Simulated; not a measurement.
A set of 12 reactions (atomization), with CCSD(T)/CBS values in kJ/mol:

```csv
reaction,ΔE
`C=CSC=O` → 3 C• + 4 H• + O• + S•,3709.3
`C[SiH](F)N[SiH3]` → C• + F• + 8 H• + N• + 2 Si•,4662.6
`C=C[SiH2]O` → 2 C• + 6 H• + O• + Si•,3825.1
`CC1SB1F` → B• + 2 C• + F• + 4 H• + S•,3655.5
`C=C[SiH](Cl)N[SiH2]Cl` → 2 C• + 2 Cl• + 7 H• + N• + 2 Si•,5159.3
`COC` → 2 C• + 6 H• + O•,3341.1
`[BH3-][SeH2+]` → B• + 5 H• + Se•,1928.5
`C1O[SiH2][SiH2]1` → C• + 6 H• + O• + 2 Si•,3404.3
`[CH3][Al]([OH])[OH]` → Al• + C• + 5 H• + 2 O•,3458.7
`C#CB(O)F` → B• + 2 C• + F• + 2 H• + O•,3335.0
`CBOC(C)=O` → B• + 3 C• + 7 H• + 2 O•,5452.9
`[O]F`• → F• + O•,214.9
```

Isolated molecules relaxed with PBE0-D4/def2-TZVP; ΔE leaves out vibrations. CBS: MP2 limit from def2 TZ/QZ plus the TZ coupled-cluster correction, frozen cores. Small cases extrapolate CCSD(T) itself. Functionals use def2-TZVPP. B3LYP here is the variant with VWN-RPA as its local correlation; programs differ in this. Open shells (•) are unrestricted, without spin–orbit coupling. Spin–orbit coupling would lower the free atoms: a little for Al, B, C, Cl, F, O, S, Si; clearly for Se. For Se outer-core shells are correlated without core-valence functions, so the limit isn't a true one: a few kJ/mol of doubt a bond, and 10 to 20 or more in all where bonds break to atoms. Scalar relativity is left out up to krypton. Each species was taken in one conformer, which may not be the lowest.

(1) Give the mean, mean absolute and largest difference (level minus CCSD(T)/CBS, kJ/mol) for: r2SCAN-D4, B3LYP-D4, ωB97X-V, ωB97M-V, B2PLYP, PBE, PBE0, B3LYP, HF/def2-TZVPP, MP2/def2-TZVPP, CCSD(T)/def2-TZVPP, SCS-MP2/def2-QZVPP, HF/CBS(def2), MP2/CBS(def2). (Estimate.)

The largest T1 diagnostic in the set is 0.028, for `[O]F`• (customary mark 0.045).

CCSD(T)/CBS is a level of theory with its own doubt, and the functionals carry their triple-zeta basis error, so these figures describe this set and don't rank the functionals.

Results:

(1) The calculation gave: 
| level | mean | mean absolute | largest |
| --- | --- | --- | --- |
| r2SCAN-D4 | 14.5 | 21.6 | 52.1 |
| B3LYP-D4 | -0.7 | 13.7 | -34.4 |
| ωB97X-V | 8.2 | 14.5 | -23.4 |
| ωB97M-V | 12.1 | 14.3 | 36.7 |
| B2PLYP | -34.4 | 34.8 | -77.5 |
| PBE | 53.5 | 60.1 | 151.5 |
| PBE0 | -13.9 | 35.2 | -79.2 |
| B3LYP | -29.3 | 32.1 | -89.1 |
| HF/def2-TZVPP | -952.7 | 952.7 | -1412.1 |
| MP2/def2-TZVPP | -27.3 | 38.9 | -88.2 |
| CCSD(T)/def2-TZVPP | -92.1 | 92.1 | -154.0 |
| SCS-MP2/def2-QZVPP | 13.2 | 17.2 | 43.7 |
| HF/CBS(def2) | -946.6 | 946.6 | -1405.3 |
| MP2/CBS(def2) | 64.9 | 67.7 | 140.7 |

Wall times of runs on species here (2 to 14 atoms): PBE0-D4/def2-TZVPP single point (12 runs), 0.55 to 7 s each on 2 to 4 threads, plus one NVIDIA H100 GPU for one of the runs; B97M-V/def2-TZVPP single point (10 runs), 1.7 to 19 s each on 2 to 4 threads; MP2/def2-QZVPP single point (11 runs), 7 to 44 s each on 2 to 4 threads, plus one NVIDIA H100 GPU for one of the runs; CCSD(T)/def2-TZVPP single point (12 runs), 1.8 s to 3.6 min each on 2 to 4 threads, plus one NVIDIA H100 GPU for one of the runs. They ran on various AMD EPYC, Arm Neoverse and Intel Xeon processors (where recorded). Some hosts and some GPUs were shared, and the program was a development build.
